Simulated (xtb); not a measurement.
xtb input (GFN1-xTB):

```bash
xtb mol.xyz --gfn 1 --sp --chrg 0 --uhf 1
```
mol.xyz:
```
3

S     -0.92033396     0.01263961     0.45810799
S      0.82388438     0.04083510    -0.47353801
H      1.54319333    -0.85559544     0.24688016
```

Output:

```
-----------------------------------------------------------
     |                   =====================                   |
     |                           x T B                           |
     |                   =====================                   |
     |                         S. Grimme                         |
     |          Mulliken Center for Theoretical Chemistry        |
     |                    University of Bonn                     |
      -----------------------------------------------------------

   xtb is free software: you can redistribute it and/or modify it under
   the terms of the GNU Lesser General Public License as published by
   the Free Software Foundation, either version 3 of the License, or
   (at your option) any later version.

   xtb is distributed in the hope that it will be useful,
   but WITHOUT ANY WARRANTY; without even the implied warranty of
   MERCHANTABILITY or FITNESS FOR A PARTICULAR PURPOSE.  See the
   GNU Lesser General Public License for more details.

   Cite this work as:
   * C. Bannwarth, E. Caldeweyher, S. Ehlert, A. Hansen, P. Pracht,
     J. Seibert, S. Spicher, S. Grimme, WIREs Comput. Mol. Sci., 2020, 11,
     e01493. DOI: 10.1002/wcms.1493

   for GFN2-xTB:
   * C. Bannwarth, S. Ehlert and S. Grimme., J. Chem. Theory Comput., 2019,
     15, 1652-1671. DOI: 10.1021/acs.jctc.8b01176
   for GFN1-xTB:
   * S. Grimme, C. Bannwarth, P. Shushkov, J. Chem. Theory Comput., 2017,
     13, 1989-2009. DOI: 10.1021/acs.jctc.7b00118
   for GFN0-xTB:
   * P. Pracht, E. Caldeweyher, S. Ehlert, S. Grimme, ChemRxiv, 2019, preprint.
     DOI: 10.26434/chemrxiv.8326202.v1
   for GFN-FF:
   * S. Spicher and S. Grimme, Angew. Chem. Int. Ed., 2020, 59, 15665-15673.
     DOI: 10.1002/anie.202004239

   for ALPB and GBSA implicit solvation:
   * S. Ehlert, M. Stahn, S. Spicher, S. Grimme, J. Chem. Theory Comput.,
     2021, 17, 4250-4261. DOI: 10.1021/acs.jctc.1c00471

   for ddCOSMO and CPCM-X implicit solvation:
   * M. Stahn, S. Ehlert, S. Grimme, J. Phys. Chem. A,
     2023, XX, XXXX-XXXX. DOI: 10.1021/acs.jpca.3c04382

   for DFT-D4:
   * E. Caldeweyher, C. Bannwarth and S. Grimme, J. Chem. Phys., 2017,
     147, 034112. DOI: 10.1063/1.4993215
   * E. Caldeweyher, S. Ehlert, A. Hansen, H. Neugebauer, S. Spicher,
     C. Bannwarth and S. Grimme, J. Chem. Phys., 2019, 150, 154122.
     DOI: 10.1063/1.5090222
   * E. Caldeweyher, J.-M. Mewes, S. Ehlert and S. Grimme, Phys. Chem. Chem. Phys.
     2020, 22, 8499-8512. DOI: 10.1039/D0CP00502A

   for sTDA-xTB:
   * S. Grimme and C. Bannwarth, J. Chem. Phys., 2016, 145, 054103.
     DOI: 10.1063/1.4959605

   in the mass-spec context:
   * V. Asgeirsson, C. Bauer and S. Grimme, Chem. Sci., 2017, 8, 4879.
     DOI: 10.1039/c7sc00601b
   * J. Koopman and S. Grimme, ACS Omega 2019, 4, 12, 15120-15133.
     DOI: 10.1021/acsomega.9b02011

   for metadynamics refer to:
   * S. Grimme, J. Chem. Theory Comput., 2019, 155, 2847-2862
     DOI: 10.1021/acs.jctc.9b00143

   for SPH calculations refer to:
   * S. Spicher and S. Grimme, J. Chem. Theory Comput., 2021, 17, 1701-1714
     DOI: 10.1021/acs.jctc.0c01306

   for ONIOM refer to:
   * C. Plett, A. Katbashev, S. Ehlert, S. Grimme, M. Bursch,
     Phys. Chem. Chem. Phys., 2023, 25, 17860-17868. DOI: 10.1039/D3CP02178E

   for DIPRO refer to:
   * J. Kohn, N. Gildemeister, S. Grimme, D. Fazzi, A. Hansen,
     J. Chem. Phys., 2023, just accepted.

   for PTB refer to:
   * S. Grimme, M. Mueller, A. Hansen, J. Chem. Phys., 2023, 158, 124111.
     DOI: 10.1063/5.0137838

   with help from (in alphabetical order)
   P. Atkinson, C. Bannwarth, F. Bohle, G. Brandenburg, E. Caldeweyher
   M. Checinski, S. Dohm, S. Ehlert, S. Ehrlich, I. Gerasimov, C. Hölzer
   A. Katbashev, J. Kohn, J. Koopman, C. Lavigne, S. Lehtola, F. März, M. Müller,
   F. Musil, H. Neugebauer, J. Pisarek, C. Plett, P. Pracht, F. Pultar,
   J. Seibert, P. Shushkov, S. Spicher, M. Stahn, M. Steiner, T. Strunk,
   J. Stückrath, T. Rose, and J. Unsleber

   ID    Z sym.   atoms
    1   16 S      1, 2
    2    1 H      3

           -------------------------------------------------
          |                Calculation Setup                |
           -------------------------------------------------

           -------------------------------------------------
          |                 G F N 1 - x T B                 |
           -------------------------------------------------

        Reference                      10.1021/acs.jctc.7b00118
      * Hamiltonian:
        H0-scaling (s, p, d)           1.850000    2.250000    2.000000
        zeta-weighting                 0.000000
      * Dispersion:
        s8                             2.400000
        a1                             0.630000
        a2                             5.000000
        s9                             0.000000
      * Repulsion:
        kExp                           1.500000
        rExp                           1.000000
      * Coulomb:
        alpha                          2.000000
        third order                    atomic
        anisotropic                    false
      * Halogen bond correction:
        rad-scale                      1.300000
        damping                        0.440000

          ...................................................
          :                      SETUP                      :
          :.................................................:
          :  # basis functions                  22          :
          :  # atomic orbitals                  20          :
          :  # shells                            8          :
          :  # electrons                        13          :
          :  # halogen bonds                     0          :
          :  max. iterations                   250          :
          :  Hamiltonian                  GFN1-xTB          :
          :  restarted?                      false          :
          :  GBSA solvation                  false          :
          :  PC potential                    false          :
          :  electronic temp.          300.0000000     K    :
          :  accuracy                    1.0000000          :
          :  -> integral cutoff          0.2500000E+02      :
          :  -> integral neglect         0.1000000E-07      :
          :  -> SCF convergence          0.1000000E-05 Eh   :
          :  -> wf. convergence          0.2000000E-04 e    :
          :  Broyden damping             0.4000000          :
          :  net charge                          0          :
          :  unpaired electrons                  1          :
          ...................................................

 iter      E             dE          RMSdq      gap      omega  full diag
   1     -7.8896150 -0.788961E+01  0.148E+00    3.80       0.0  T
   2     -7.8873516  0.226342E-02  0.132E+00    3.66       1.0  T
   3     -7.8937272 -0.637564E-02  0.511E-01    3.77       1.0  T
   4     -7.8939750 -0.247810E-03  0.217E-02    3.75       2.7  T
   5     -7.8939754 -0.432431E-06  0.935E-03    3.75       6.2  T
   6     -7.8939757 -0.263636E-06  0.102E-03    3.75      56.4  T
   7     -7.8939757 -0.148108E-08  0.232E-04    3.75     248.9  T
   8     -7.8939757 -0.141568E-09  0.103E-06    3.75   56287.1  T
   9     -7.8939757  0.000000E+00  0.214E-07    3.75  100000.0  T

   *** convergence criteria satisfied after 9 iterations ***

         #    Occupation            Energy/Eh            Energy/eV
      -------------------------------------------------------------
         1        2.0000           -0.9004486             -24.5025
         2        2.0000           -0.8341967             -22.6996
         3        2.0000           -0.5560987             -15.1322
         4        2.0000           -0.5027936             -13.6817
         5        2.0000           -0.4734775             -12.8840
         6        2.0000           -0.4003568             -10.8943
         7        1.0000           -0.3728353             -10.1454 (HOMO)
         8                         -0.2349140              -6.3923 (LUMO)
         9                         -0.1744981              -4.7483
        10                         -0.0965772              -2.6280
        11                         -0.0647726              -1.7626
        12                         -0.0562694              -1.5312
       ...                                ...                  ...
        20                          0.4750157              12.9258
      -------------------------------------------------------------
                  HL-Gap            0.1379213 Eh            3.7530 eV
             Fermi-level           -0.3452354 Eh           -9.3943 eV

 SCC (total)                   0 d,  0 h,  0 min,  0.003 sec
 SCC setup                      ...        0 min,  0.000 sec (  2.616%)
 Dispersion                     ...        0 min,  0.000 sec (  1.959%)
 classical contributions        ...        0 min,  0.000 sec (  0.750%)
 integral evaluation            ...        0 min,  0.001 sec ( 22.668%)
 iterations                     ...        0 min,  0.001 sec ( 45.959%)
 molecular gradient             ...        0 min,  0.001 sec ( 22.136%)
 printout                       ...        0 min,  0.000 sec (  3.592%)

         :::::::::::::::::::::::::::::::::::::::::::::::::::::
         ::                     SUMMARY                     ::
         :::::::::::::::::::::::::::::::::::::::::::::::::::::
         :: total energy              -7.876033281295 Eh    ::
         :: gradient norm              0.010629699505 Eh/a0 ::
         :: HOMO-LUMO gap              3.753028999560 eV    ::
         ::.................................................::
         :: SCC energy                -7.893975708364 Eh    ::
         :: -> electrostatic           0.004284497493 Eh    ::
         :: repulsion energy           0.018631792240 Eh    ::
         :: dispersion energy         -0.000689365171 Eh    ::
         :: halogen bond corr.         0.000000000000 Eh    ::
         :: add. restraining           0.000000000000 Eh    ::
         :: total charge              -0.000000000000 e     ::
         :::::::::::::::::::::::::::::::::::::::::::::::::::::

           -------------------------------------------------
          |                Property Printout                |
           -------------------------------------------------

    * Orbital Energies and Occupations

         #    Occupation            Energy/Eh            Energy/eV
      -------------------------------------------------------------
         1        2.0000           -0.9004486             -24.5025
         2        2.0000           -0.8341967             -22.6996
         3        2.0000           -0.5560987             -15.1322
         4        2.0000           -0.5027936             -13.6817
         5        2.0000           -0.4734775             -12.8840
         6        2.0000           -0.4003568             -10.8943
         7        1.0000           -0.3728353             -10.1454 (HOMO)
         8                         -0.2349140              -6.3923 (LUMO)
         9                         -0.1744981              -4.7483
        10                         -0.0965772              -2.6280
        11                         -0.0647726              -1.7626
        12                         -0.0562694              -1.5312
        13                         -0.0548412              -1.4923
        14                         -0.0222442              -0.6053
        15                         -0.0194731              -0.5299
        16                         -0.0176345              -0.4799
        17                          0.0266559               0.7253
        18                          0.0283873               0.7725
       ...                                ...                  ...
Note: The following floating-point exceptions are signalling: IEEE_DENORMAL
normal termination of xtb
        20                          0.4750157              12.9258
      -------------------------------------------------------------
                  HL-Gap            0.1379213 Eh            3.7530 eV
             Fermi-level           -0.3452354 Eh           -9.3943 eV

  Mulliken/CM5 charges         n(s)   n(p)   n(d)
     1S    -0.10988 -0.11262   1.959  4.131  0.020
     2S    -0.02311 -0.08576   1.930  4.020  0.072
     3H     0.13299  0.19838   0.867  0.000  0.000

Wiberg/Mayer (AO) data.
largest (>0.10) Wiberg bond orders for each atom

 ---------------------------------------------------------------------------
     #   Z sym  total        # sym  WBO       # sym  WBO       # sym  WBO
 ---------------------------------------------------------------------------
     1  16 S    1.639 --     2 S    1.601
     2  16 S    2.559 --     1 S    1.601     3 H    0.958
     3   1 H    0.995 --     2 S    0.958
 ---------------------------------------------------------------------------

Topologies differ in total number of bonds
Writing topology from bond orders to xtbtopo.mol

 dipole moment from electron density (au)
     X       Y       Z
   0.6512  -0.3017   0.0319  total (Debye):    1.826

           -------------------------------------------------
          | TOTAL ENERGY               -7.876033281295 Eh   |
          | GRADIENT NORM               0.010629699505 Eh/α |
          | HOMO-LUMO GAP               3.753028999560 eV   |
           -------------------------------------------------

------------------------------------------------------------------------
------------------------------------------------------------------------
 total:
 SCF:
```
